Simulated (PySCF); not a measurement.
Substituent effects on chemical shifts

Parent skeleton `[CH3:1][Si:2]([PH2:3])([PH2:4])[Cl:5]`; one hydrogen on atom 1 is replaced by X. Hydrogens on one atom are averaged.

Relativity neglected, one computed conformer, equivalent nuclei averaged, no solvent. Coordinates at the GFN2-xTB level; GIAO PBE0/pcSseg-1 shieldings; PySCF 2.14.

Scale: 13C, 29Si, 1H against TMS; H3PO4 for 31P; HCl for 35Cl (reference shieldings calculated alike).

(1) Give δ (ppm) for X = cPr, cBu, iPr, CHCl2, isopropenyl, vinyl, C2H5, CH2Cl, Cl.

(2) Which position responds most, and to which substituents?

Answers

(1) 
| X | SMILES | C1 | Si2 | P3/P4 | Cl5 | H(C1) | H(P3)/H(P4) |
| --- | --- | --- | --- | --- | --- | --- | --- |
| cPr | P[Si](P)(Cl)CC1CC1 | 33.2 | 49.8 | -239.1 | 19.7 | 0.88 | 1.54 |
| cBu | P[Si](P)(Cl)CC1CCC1 | 35.7 | 48.6 | -252.0 | 63.6 | 1.06 | 1.51 |
| iPr | CC(C)C[Si](P)(P)Cl | 39.5 | 48.8 | -235.9 | 38.8 | 1.14 | 1.69 |
| CHCl2 | P[Si](P)(Cl)CC(Cl)Cl | 43.7 | 43.1 | -242.5 | 69.2 | 1.83 | 1.77 |
| isopropenyl | C=C(C)C[Si](P)(P)Cl | 42.9 | 51.9 | -257.1 | 38.4 | 2.05 | 1.34 |
| vinyl | C=CC[Si](P)(P)Cl | 39.4 | 46.8 | -255.7 | 50.9 | 1.98 | 1.47 |
| C2H5 | CCC[Si](P)(P)Cl | 32.1 | 50.7 | -233.3 | 31.4 | 1.36 | 1.68 |
| CH2Cl | P[Si](P)(Cl)CCCl | 37.7 | 48.9 | -248.7 | 30.6 | 1.63 | 1.74 |
| Cl | P[Si](P)(Cl)CCl | 38.6 | 41.9 | -259.5 | 64.0 | 3.12 | 1.68 |

(2) Cl5: from 19.7 ppm with cPr to 69.2 ppm with CHCl2.

Experimental scales use liquid or dissolved standards, which lie at an offset from isolated H3PO4.

Cost: 9 timed runs behind this (PBE0/pcSseg-1 NMR shielding; inputs of 12 to 22 atoms) needed 23 to 95 s of wall time each (median 60 s), on one thread of various AMD EPYC and Arm Neoverse processors. The hosts were shared, so the times are rough.
